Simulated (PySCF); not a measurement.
**RuCp(CO)2(SiF3): computed shieldings and shifts**

RuCp(CO)2(SiF3), C7H5F3O2RuSi, point group C1.

Bonds: Ru1-C2, Ru1-C3, Ru1-C4, Ru1-C5, Ru1-C6, Ru1-C12, Ru1-C14, Ru1-Si16, C2-C3, C2-C6, C3-C4, C4-C5, C5-C6, C12-O13, C14-O15, Si16-F17, Si16-F18, Si16-F19. C2 carries H7; C3 carries H8; C4 carries H9; C5 carries H10; C6 carries H11.

GIAO calculations in PySCF 2.14 on the PBE0-D3(BJ)/def2-SVP structure: isolated species, scalar relativity only through the core potential, equivalent atoms averaged; basis pcSseg-1 (def2-TZVP on Ru).

(1) Give the isotropic shieldings (ppm) with B3LYP, PBE0.

(2) And the chemical shifts, against references computed in the same way?

(3) Which part of the shielding of Si16 depends on the functional?

## Answers

(1) 
```
             atoms                             environment  B3LYP   PBE0
              Si16               silicon bonded to 3 F, Ru  315.0  327.0
       F17/F18/F19                   fluorine bonded to Si  249.8  252.7
           O13/O15                      oxygen bonded to C  -78.6  -76.6
           C12/C14                  carbon bonded to O, Ru  -41.3  -35.8
    C2/C3/C4/C5/C6             carbon bonded to 2 C, Ru, H   88.3   94.3
  H7/H8/H9/H10/H11  hydrogen on a carbon bonded to 2 C, Ru  26.29  26.10
HOMO–LUMO gap (eV)                                       –   5.69   6.15
```

(2) 
| atoms | nucleus, reference | B3LYP | PBE0 |
| --- | --- | --- | --- |
| Si16 | 29Si, TMS | 22.9 | 25.0 |
| F17/F18/F19 | 19F, CFCl3 | -77.9 | -75.4 |
| O13/O15 | 17O, H2O | 412.7 | 411.2 |
| C12/C14 | 13C, TMS | 220.6 | 220.2 |
| C2/C3/C4/C5/C6 | 13C, TMS | 90.9 | 90.1 |
| H7/H8/H9/H10/H11 | 1H, TMS | 5.09 | 5.16 |

(3) Diamagnetic: B3LYP 876, PBE0 876 ppm; paramagnetic: B3LYP -561, PBE0 -549 ppm. The diamagnetic part, set mainly by inner electrons, hardly moves; the paramagnetic part goes with low-lying magnetically allowed excitations and carries the spread.

Ru is described by an effective core potential, so it has no shielding of its own here; spin–orbit effects on the atoms bonded to it, which can be large, are absent, and the values of these neighbours are rough. Unscaled 19F shifts against computed CFCl3 carry errors that often reach 10 to 50 ppm. Unscaled 17O shifts of doubly bonded oxygen tend to come out too high, by tens of ppm or more. Experimental scales use liquid or dissolved standards, which lie at an offset from isolated H2O (liquid H2O: subtract about 36 ppm).

Wall times with 19 atoms in the input: B3LYP/pcSseg-1 Ru:def2-TZVP NMR shielding, 33 s; PBE0/pcSseg-1 Ru:def2-TZVP NMR shielding, 45 s. They ran on 2 threads of AMD EPYC 9R45. This isn't a like-for-like benchmark. The hosts were shared, so the times are rough.
